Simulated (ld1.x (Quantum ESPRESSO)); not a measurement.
## How hard is this Ni PAW potential?

```
Element                 : Ni
Generator               : ld1.x (Quantum ESPRESSO) 7.5
Type                    : PAW
Functional              : LDA (PZ)
Relativity              : scalar-relativistic
Frozen core             : [Ar]
Valence charge          : 10
Reference configuration : 3d8 4s2 4p0
Partial waves           : 4s (bound): rcut 1.65, rcutus 2.05 bohr; 4s channel at 0.35 Ry: rcut 1.65, rcutus 2.05 bohr; 4p (bound, empty): rcut 2.10, rcutus 2.40 bohr; 4p channel at 4.6 Ry: rcut 2.10, rcutus 2.40 bohr; 3d (bound): rcut 1.20, rcutus 1.35 bohr; 3d channel at 0.15 Ry: rcut 1.20, rcutus 1.35 bohr
Local potential         : all-electron potential smoothed inside 1.75 bohr (lloc = -1)
Core correction         : Bessel-smoothed model core inside 1.20 bohr
Augmentation charge     : BESSEL, radius 1.30 bohr
```

The pseudo-atom Hamiltonian at the reference potential is diagonalised in spherical Bessel functions j_l(qr) that vanish at 20 bohr, with q² up to the cutoff. All-electron valence levels (Ry): 4s -0.4311, 4p -0.0986, 3d -0.6716.

**Question.** How do the lowest levels (Ry) of each channel move with the cutoff, and are there ghosts?

**Answer.**

```tsv
cutoff (Ry)	s #1	p #1	d #1	d #2	f #1	f #2	Σ f·Δε (mRy)
8	-0.4305	-0.0986	0.0642	0.1440	0.1143	0.2429	5888.1
12	-0.4310	-0.0986	0.0637	0.1406	0.1143	0.2429	5882.7
18	-0.4311	-0.0986	0.0603	0.1210	0.1143	0.2429	5855.7
25	-0.4311	-0.0986	-0.0934	0.0692	0.1143	0.2429	4625.9
35	-0.4312	-0.0986	-0.5224	0.0664	0.1143	0.2429	1194.3
45	-0.4312	-0.0986	-0.6469	0.0661	0.1143	0.2429	198.0
55	-0.4312	-0.0986	-0.6695	0.0661	0.1143	0.2429	17.2
70	-0.4312	-0.0986	-0.6707	0.0661	0.1143	0.2429	7.4
90	-0.4312	-0.0986	-0.6714	0.0661	0.1143	0.2429	2.2
110	-0.4312	-0.0986	-0.6715	0.0661	0.1143	0.2429	0.8
140	-0.4312	-0.0986	-0.6716	0.0661	0.1143	0.2429	0.4
400	-0.4312	-0.0986	-0.6716	0.0661	0.1143	0.2429	0.0
```

Result: no extra level below or beside the all-electron valence levels (s, p, d, f tested); 10 mRy is reached at 60 Ry and 1 mRy at 110 Ry.

Its largest configuration-test error is -1275 meV.

The calculation behind this took 1.6 s of wall time on one thread (processor not recorded).
